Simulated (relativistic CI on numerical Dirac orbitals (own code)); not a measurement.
Line list: Forbidden lines, Md LVII

Computed by Dirac-Coulomb-Breit CI, orbitals from a KLI potential per configuration, model QED (radiative potential, 1s self-energy scaled to tabulated hydrogen-like ionisation energies), unscaled Slater integrals (own radial code, finite nucleus).

Configurations in the expansion (outside the closed core [Ar] 3d10): 4s²4p⁶4d⁹, 4s²4p⁶4d⁸4f, 4s²4p⁵4d¹⁰, 4s²4p⁵4d⁹4f, 4s4p⁶4d¹⁰, 4s4p⁶4d⁹4f, 4s²4p⁶4d⁸5s, 4s²4p⁶4d⁷4f5s, 4s²4p⁶4d⁸5p, 4s²4p⁶4d⁸5d, 4s²4p⁵4d⁹5s. Double excitations out of closed p, d and f shells are left out; levels of such configurations are missing from the list, as are those of other unlisted configurations, and high levels can miss mixing partners.

| λ vac (nm) | Lower | Upper | Type | A (s⁻¹) | E lower (eV) | E upper (eV) |
| --- | --- | --- | --- | --- | --- | --- |
| 3.5089 | 4s²4p⁶4d⁹ ²D5/2 [1] | 4s²4p⁶4d⁸4f ²G°9/2 [17] | M2 | 3.12e+05 | 0.000 | 353.344 |
| 12.024 | 4s²4p⁶4d⁸4f ⁴H°11/2 [9] | 4s²4p⁶4d⁸4f ²H°9/2 [46] | M1 | 3.42e+05 | 332.336 | 435.446 |
| 12.093 | 4s²4p⁶4d⁸4f ⁴G°9/2 [7] | 4s²4p⁶4d⁸4f ²I°11/2 [44] | M1 | 2.95e+05 | 330.183 | 432.709 |
| 12.352 | 4s²4p⁶4d⁸4f ⁴H°11/2 [9] | 4s²4p⁶4d⁸4f ²I°11/2 [44] | M1 | 1.94e+06 | 332.336 | 432.709 |
| 12.435 | 4s²4p⁶4d⁸4f ²G°7/2 [10] | 4s²4p⁶4d⁸4f ²H°9/2 [46] | M1 | 3.98e+05 | 335.736 | 435.446 |
| 12.854 | 4s²4p⁶4d⁸4f ⁴F°7/2 [5] | 4s²4p⁶4d⁸4f ²G°9/2 [38] | M1 | 3.93e+05 | 325.420 | 421.873 |
| 12.950 | 4s²4p⁶4d⁸4f ²H°9/2 [12] | 4s²4p⁶4d⁸4f ²H°9/2 [46] | M1 | 1.49e+06 | 339.708 | 435.446 |
| 13.522 | 4s²4p⁶4d⁸4f ⁴G°9/2 [7] | 4s²4p⁶4d⁸4f ²G°9/2 [38] | M1 | 1.43e+06 | 330.183 | 421.873 |
| 13.579 | 4s²4p⁶4d⁸4f ⁴F°7/2 [5] | 4s²4p⁶4d⁸4f ⁴H°9/2 [35] | M1 | 5.32e+05 | 325.420 | 416.728 |
| 13.659 | 4s²4p⁶4d⁸4f ²I°13/2 [6] | 4s²4p⁶4d⁸4f ²K°13/2 [37] | M1 | 1.78e+06 | 328.449 | 419.217 |
| 13.873 | 4s²4p⁶4d⁹ ²D5/2 [1] | 4s²4p⁶4d⁹ ²D3/2 [2] | M1 | 5.97e+06 | 0.000 | 89.373 |
| 14.226 | 4s²4p⁶4d⁸4f ²I°13/2 [6] | 4s²4p⁶4d⁸4f ⁴I°11/2 [33] | M1 | 6.76e+06 | 328.449 | 415.605 |
| 14.326 | 4s²4p⁶4d⁸4f ⁴G°9/2 [7] | 4s²4p⁶4d⁸4f ⁴H°9/2 [35] | M1 | 8.15e+05 | 330.183 | 416.728 |
| 14.545 | 4s²4p⁶4d⁸4f ²G°9/2 [17] | 4s²4p⁶4d⁸4f ⁴F°9/2 [47] | M1 | 1.79e+06 | 353.344 | 438.587 |
| 14.691 | 4s²4p⁶4d⁸4f ⁴H°11/2 [9] | 4s²4p⁶4d⁸4f ⁴H°9/2 [35] | M1 | 5.54e+06 | 332.336 | 416.728 |
| 14.890 | 4s²4p⁶4d⁸4f ⁴H°11/2 [9] | 4s²4p⁶4d⁸4f ⁴I°11/2 [33] | M1 | 3.17e+05 | 332.336 | 415.605 |
| 15.090 | 4s²4p⁶4d⁸4f ²H°9/2 [12] | 4s²4p⁶4d⁸4f ²G°9/2 [38] | M1 | 1.71e+06 | 339.708 | 421.873 |
| 15.629 | 4s²4p⁶4d⁸4f ²H°11/2 [21] | 4s²4p⁶4d⁸4f ⁴F°9/2 [47] | M1 | 1.21e+06 | 359.259 | 438.587 |
| 16.098 | 4s²4p⁶4d⁸4f ²H°9/2 [12] | 4s²4p⁶4d⁸4f ⁴H°9/2 [35] | M1 | 4.02e+05 | 339.708 | 416.728 |
| 20.888 | 4s²4p⁶4d⁸4f ²G°7/2 [26] | 4s²4p⁶4d⁸4f ⁴F°9/2 [47] | M1 | 1.51e+06 | 379.230 | 438.587 |

Terms are leading LS components. Brackets give the number of a level in order of energy, since labels repeat. The list gives strong lines, with weight on those to low levels, among the lowest 200 of 793 levels, so that lines to higher ones, which can be the strongest, are missing. Levels whose partners in the same complex of configurations lie outside the list can be far off, and so can their lines. Rates are taken at the computed energies, electric ones in the length gauge.

At this charge energies of transitions that change n are usually good to better than 1 %, and those within a shell (Δn = 0) to a few per cent.

LS names give the leading component of a level, which can be under half, so a name can repeat, a term be missing and a line seem to break the LS rules.

Time and hardware: the calculation behind this took 0.87 s of wall time on one thread of Intel Xeon Platinum 8375C (Ice Lake). The host was shared with other jobs.
